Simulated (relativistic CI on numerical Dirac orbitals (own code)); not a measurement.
## Level scheme of U XIX

These numbers are calculated, not measured: Dirac-Coulomb-Breit CI, orbitals from a KLI potential per configuration, model QED (radiative potential, 1s self-energy scaled to tabulated hydrogen-like ionisation energies), unscaled Slater integrals (own radial code, finite nucleus).

Configuration list (outside the closed core [Kr] 4d10 4f14): 5s²5p⁶5d⁶, 5s²5p⁶5d⁵5f, 5s²5p⁵5d⁷, 5s²5p⁶5d⁵6s, 5s²5p⁴5d⁸, 5s²5p⁶5d⁵5g, 5s5p⁶5d⁷, 5s²5p⁶5d⁵6p, 5s²5p⁶5d⁴6s², 5s²5p⁶5d⁴5f6s, 5s²5p⁶5d⁵6d, 5p⁶5d⁸, 5s²5p⁶5d⁵7s, 5s5p⁶5d⁵6s², 5s5p⁶5d⁶6s, 5p⁶5d⁷6s. Levels of other configurations are missing.

The lowest level is 5s²5p⁶5d⁶ ⁵D4, with 40 % of that term; Hund's rules for 5s²5p⁶5d⁶ give ⁵D with J = 4, in agreement.

| No. | Configuration | Term | J | E (eV) | % | Next component (%) | Landé g |
| --- | --- | --- | --- | --- | --- | --- | --- |
| 1 | 5s²5p⁶5d⁶ | ⁵D | 4 | 0.000 | 40 | 38 ³F | 1.290 |
| 2 | 5s²5p⁶5d⁶ | ³P | 2 | 1.422 | 42 | 19 ³D | 1.310 |
| 3 | 5s²5p⁶5d⁶ | ³P | 0 | 4.615 | 47 | 29 ¹S |  |
| 4 | 5s²5p⁶5d⁶ | ⁵D | 3 | 7.739 | 70 | 19 ³F | 1.387 |
| 5 | 5s²5p⁶5d⁶ | ⁵D | 4 | 8.586 | 40 | 23 ³H | 1.165 |
| 6 | 5s²5p⁶5d⁶ | ⁵D | 1 | 8.629 | 54 | 30 ³P | 1.340 |
| 7 | 5s²5p⁶5d⁶ | ³G | 5 | 10.530 | 60 | 40 ³H | 1.132 |
| 8 | 5s²5p⁶5d⁶ | ³H | 6 | 10.807 | 70 | 30 ¹I | 1.115 |
| 9 | 5s²5p⁶5d⁶ | ³F | 2 | 11.491 | 49 | 25 ¹D | 0.960 |
| 10 | 5s²5p⁶5d⁶ | ³G | 3 | 11.838 | 29 | 28 ³D | 1.057 |
| 11 | 5s²5p⁶5d⁶ | ³P | 0 | 13.813 | 77 | 16 ¹S |  |
| 12 | 5s²5p⁶5d⁶ | ³D | 2 | 14.277 | 37 | 22 ³F | 1.132 |
| 13 | 5s²5p⁶5d⁶ | ³P | 1 | 14.341 | 54 | 39 ³D | 1.111 |
| 14 | 5s²5p⁶5d⁶ | ¹G | 4 | 14.704 | 38 | 34 ³G | 1.046 |
| 15 | 5s²5p⁶5d⁶ | ³F | 3 | 15.267 | 54 | 38 ¹F | 1.071 |
| 16 | 5s²5p⁶5d⁶ | ⁵D | 2 | 17.156 | 52 | 35 ³P | 1.441 |
| 17 | 5s²5p⁶5d⁶ | ⁵D | 0 | 17.781 | 58 | 42 ¹S |  |
| 18 | 5s²5p⁶5d⁶ | ³H | 4 | 18.879 | 42 | 40 ³F | 1.095 |
| 19 | 5s²5p⁶5d⁶ | ³D | 3 | 19.471 | 29 | 23 ⁵D | 1.203 |
| 20 | 5s²5p⁶5d⁶ | ³H | 5 | 19.935 | 60 | 40 ³G | 1.098 |
| 21 | 5s²5p⁶5d⁶ | ³G | 3 | 20.916 | 44 | 41 ³F | 0.958 |
| 22 | 5s²5p⁶5d⁶ | ¹I | 6 | 21.078 | 70 | 30 ³H | 1.048 |
| 23 | 5s²5p⁶5d⁶ | ³P | 1 | 21.521 | 50 | 45 ³D | 1.045 |
| 24 | 5s²5p⁶5d⁶ | ³F | 2 | 22.300 | 33 | 32 ³P | 1.057 |
| 25 | 5s²5p⁶5d⁶ | ¹G | 4 | 22.377 | 54 | 23 ³G | 1.058 |
| 26 | 5s²5p⁶5d⁶ | ³F | 2 | 24.588 | 71 | 15 ³P | 0.851 |
| 27 | 5s²5p⁶5d⁶ | ³F | 4 | 25.658 | 62 | 30 ¹G | 1.159 |
| 28 | 5s²5p⁶5d⁶ | ³P | 1 | 27.837 | 65 | 34 ⁵D | 1.499 |
| 29 | 5s²5p⁶5d⁶ | ¹D | 2 | 29.443 | 83 | 8 ³P | 1.025 |
| 30 | 5s²5p⁶5d⁶ | ¹G | 4 | 31.161 | 45 | 20 ³F | 1.027 |
| 31 | 5s²5p⁶5d⁶ | ³P | 2 | 32.045 | 37 | 26 ¹D | 1.212 |
| 32 | 5s²5p⁶5d⁶ | ¹S | 0 | 32.414 | 73 | 22 ³P |  |
| 33 | 5s²5p⁶5d⁶ | ³F | 3 | 32.501 | 40 | 26 ¹F | 1.066 |
| 34 | 5s²5p⁶5d⁶ | ³P | 0 | 40.512 | 52 | 38 ¹S |  |
| 35 | 5d⁵(4P)6s | ⁵P | 3 | 96.421 | 32 | 26 ⁷S | 1.582 |
| 36 | 5d⁵(4P)6s | ³P | 2 | 98.222 | 20 | 20 ³F | 1.179 |
| 37 | 5d⁵(6S)6s | ⁷S | 3 | 103.309 | 38 | 18 ³F | 1.443 |
| 38 | 5p⁵5d⁷(4F) | ⁵G° | 6 | 103.984 | 73 | 23 ³H° | 1.286 |
| 39 | 5d⁵(6S)6s | ⁵S | 2 | 104.955 | 34 | 26 ⁵G | 1.188 |
| 40 | 5p⁵5d⁷(2G) | ³G° | 5 | 105.518 | 39 | 38 ⁵F° | 1.253 |
| 41 | 5p⁵5d⁷(2P) | ³D° | 3 | 105.779 | 52 | 13 ³F° | 1.257 |
| 42 | 5p⁵5d⁷(2D) | ³P° | 0 | 106.108 | 55 | 34 ¹S° |  |
| 43 | 5d⁵(4G)6s | ⁵G | 4 | 106.297 | 31 | 23 ⁵D | 1.283 |
| 44 | 5d⁵(4D)6s | ⁵D | 2 | 106.838 | 35 | 25 ⁵P | 1.453 |
| 45 | 5d⁵(4G)6s | ⁵G | 6 | 107.019 | 45 | 38 ³H | 1.214 |

Energies count from the lowest computed level; ° marks odd parity. Percentages are summed over parent terms; the parents shown are those of the largest component, closed shells are left out there.

The mean weight of the leading LS term, summed over parents, in these 45 levels is 50 %, and that of the leading jj configuration (from the same eigenvectors) 92 %, so the LS labels are nominal.

At this charge energies of transitions that change n are usually good to better than 1 %, and those within a shell (Δn = 0) to a few per cent. Terms inside the open d or f shell come out too wide with unscaled integrals, by 10 to 20 % near the neutral atom and by less at high charge.

LS names give the leading component of a level, which can be under half, so a name can repeat, a term be missing and a line seem to break the LS rules.

Cost: the run behind this needed 2.6 s on one thread (processor not recorded).
